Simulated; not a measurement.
Reactions of H4InNOS, SMILES `[NH2][In]([OH])[SH]`.

Calculated with an electronic-structure code (gas phase, PBE0-D4/def2-TZVP geometries, no zero-point term in ΔE). CCSD(T)/CBS is the MP2 limit (def2-TZVPP, def2-QZVPP) plus CCSD(T) − MP2 in def2-TZVPP, frozen cores. This one scheme is used for every species. DFT in def2-TZVPP. B3LYP here is the variant with VWN-RPA as its local correlation; programs differ in this. Elements past krypton have def2 core potentials. For In outer-core shells are correlated without core-valence functions, which leaves a few kJ/mol of doubt a bond. Each species was taken in one conformer, which may not be the lowest.

```tsv
reaction	B3LYP-D4 (eV)	B2PLYP (eV)	r2SCAN-D4 (eV)	CCSD(T)/CBS(def2) (eV)
`[NH2][In]([OH])[SH]` + H₂S → `[OH][In]([SH])[SH]` + NH₃	-0.89	-0.87	-0.92	-0.85
`[NH2][In]([OH])[SH]` + NH₃ → `[NH2][In]([NH2])[SH]` + H₂O	0.26	0.27	0.28	0.21
`[NH2][In]([OH])[SH]` + H–F → `[NH2][In]([F])[SH]` + H₂O	-0.42	-0.40	-0.43	-0.35
`[NH2][In]([OH])[SH]` + H₂S → `[NH2][In]([SH])[SH]` + H₂O	-0.65	-0.62	-0.66	-0.67
`[NH2][In]([OH])[SH]` + `OCBF` → `[NH2][InH][OH]` + `OCB(F)S`	0.11	0.14	0.05	0.15
`[NH2][In]([OH])[SH]` + NH₃ → `[NH2][In]([NH2])[OH]` + H₂S	0.92	0.90	0.95	0.88
`[NH2][In]([OH])[SH]` + `CNC` → `C[N](C)[In]([NH2])[OH]` + H₂S	0.97	0.98	1.01	0.90
`[NH2][In]([OH])[SH]` + H₂ → `[NH2][InH][OH]` + H₂S	0.65	0.65	0.70	0.70
`[NH2][In]([OH])[SH]` + H₂ → `[OH][InH][SH]` + NH₃	-0.22	-0.21	-0.21	-0.14
`[NH2][In]([OH])[SH]` + CH₄ → `[CH3][In]([NH2])[OH]` + H₂S	1.13	1.12	1.17	1.09
```

Largest T1 diagnostic: 0.016, for `[NH2][InH][OH]`.

Wall times of runs on species here (2 to 15 atoms): PBE0-D4/def2-TZVPP single point (19 runs), 0.05 to 11 s each on 2 to 4 threads, plus one NVIDIA H100 GPU for one of the runs; PBE0-D4/def2-TZVP vibrational analysis (16 runs), 0.15 s to 7.2 min each on 2 to 4 threads, plus one NVIDIA H100 GPU for one of the runs. They ran on various AMD EPYC and Arm Neoverse processors (where recorded). Some hosts and some GPUs were shared with other jobs. The program was a development build.
